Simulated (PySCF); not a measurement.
**B(py)F3: computed shieldings and shifts**

B(py)F3, C5H5BF3N, point group C1.

Bonds: B1-N2 1.660 Å, B1-F13 1.371 Å, B1-F14 1.369 Å, B1-F15 1.369 Å, N2-C3 1.335 Å, N2-C7 1.337 Å, C3-C4 1.389 Å, C4-C5 1.393 Å, C5-C6 1.394 Å, C6-C7 1.387 Å. C3 carries H8; C4 carries H9; C5 carries H10; C6 carries H11; C7 carries H12.

GIAO calculations in PySCF on the PBE0-D3(BJ)/def2-SVP structure: isolated species, non-relativistic, equivalent atoms averaged; basis pcSseg-1.

Q: Give the isotropic shieldings (ppm) with B3LYP, PBE0.

A: 
```
             atoms                          environment  B3LYP   PBE0
       F13/F14/F15                 fluorine bonded to B  336.7  339.0
                N2            nitrogen bonded to 2 C, B  -29.4  -21.8
             C3/C7             carbon bonded to C, N, H   28.1   33.6
                C5              carbon bonded to 2 C, H   31.8   37.1
             C4/C6              carbon bonded to 2 C, H   48.7   54.3
                B1               boron bonded to 3 F, N   99.0  101.8
            H8/H12  hydrogen on a carbon bonded to C, N  22.52  22.29
               H10   hydrogen on a carbon bonded to 2 C  23.45  23.18
            H9/H11   hydrogen on a carbon bonded to 2 C  23.90  23.65
HOMO–LUMO gap (eV)                                    –   6.18   6.60
```

Q: And the chemical shifts, against references computed in the same way?

A: 
| atoms | nucleus, reference | B3LYP | PBE0 |
| --- | --- | --- | --- |
| F13/F14/F15 | ¹⁹F, CFCl3 | -164.7 | -161.7 |
| N2 | ¹⁵N, NH3 | 292.9 | 287.4 |
| C3/C7 | ¹³C, TMS | 151.2 | 150.8 |
| C5 | ¹³C, TMS | 147.5 | 147.3 |
| C4/C6 | ¹³C, TMS | 130.6 | 130.1 |
| B1 | ¹¹B, BF3·OEt2 | -1.2 | -1.1 |
| H8/H12 | ¹H, TMS | 8.86 | 8.98 |
| H10 | ¹H, TMS | 7.93 | 8.08 |
| H9/H11 | ¹H, TMS | 7.48 | 7.62 |

Q: Which part of the shielding of F13/F14/F15 depends on the functional?

A: Diamagnetic: B3LYP 470, PBE0 470 ppm; paramagnetic: B3LYP -134, PBE0 -131 ppm.

Q: What couplings does B3LYP/pcJ-1 (spin–dipole term only in couplings to heteroatoms) give?

A: ¹J(C3,H8) = 198.8, ¹J(C4,H9) = 177.6, ¹J(C5,H10) = 173.0, ¹J(B1,F13) = -60.2, ¹J(B1,N2) = -16.9, ²J(N2,F13) = -21.4, ²J(C4,H8) = 6.8, ²J(C3,H9) = 5.0, ²J(N2,H8) = -4.7, ²J(F13,F14) = -2.9, ³J(H9,H10) = 8.5, ³J(C3,H12) = 8.0, ³J(C4,H11) = 7.5, ³J(C3,H10) = 7.5 Hz (averaged over equivalent pairs; isotopes ¹³C, ¹H, ¹¹B, ¹⁹F, ¹⁵N).

The averaged F atoms aren't alike in the static structure (σ from 323 to 349 ppm); the average presumes fast exchange among these sites. Unscaled 19F shifts against computed CFCl3 carry errors that often reach 10 to 50 ppm. Experimental scales use liquid or dissolved standards, which lie at an offset from isolated NH3 (liquid NH3: subtract about 20 ppm). Unscaled 15N shifts of sp2 nitrogen come out 20 to 40 ppm too high even then.

Wall times with 15 atoms in the input: B3LYP/pcSseg-1 NMR shielding, 27 s; PBE0/pcSseg-1 NMR shielding, 34 s; B3LYP/pcJ-1 indirect spin-spin coupling, 1.9 min. They ran on one thread of Arm Neoverse V2. Each time covers all that its run computed. The hosts were shared, so the times are rough.
